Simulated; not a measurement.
Isolated molecules relaxed with PBE0-D4/def2-TZVP; ΔE leaves out vibrations. CCSD(T)/CBS adds triple-zeta CCSD(T) − MP2 to the extrapolated MP2 energy (def2 sets, frozen cores). This one scheme is used for every species. One conformer a species, not always the lowest.

`OCB(F)S` + `CBF` → `OCCBF` + `FBS`  (formal exchange of groups at a C–B bond)

| species | CCSD/CBS(def2) energy (Eh) |
| --- | --- |
| `OCB(F)S` | -638.03820 |
| `CBF` | -165.08564 |
| `OCCBF` | -279.49076 |
| `FBS` | -523.62112 |

Problem. Work out ΔE.

Solution. ΔE = (-279.49076) + (-523.62112) − (-638.03820) − (-165.08564) = 0.01196 Eh = +31.4 kJ/mol. CCSD(T)/CBS gives +31.5 kJ/mol.

Largest T1 diagnostic among the species: 0.014.

Wall-clock times of runs on species here: PBE0-D4/def2-TZVP vibrational analysis (3 runs), 15 s to 3.1 min each. They ran on 2 threads of AMD EPYC 7R13 or Arm Neoverse V1 (where recorded). Some shared hosts; development build.
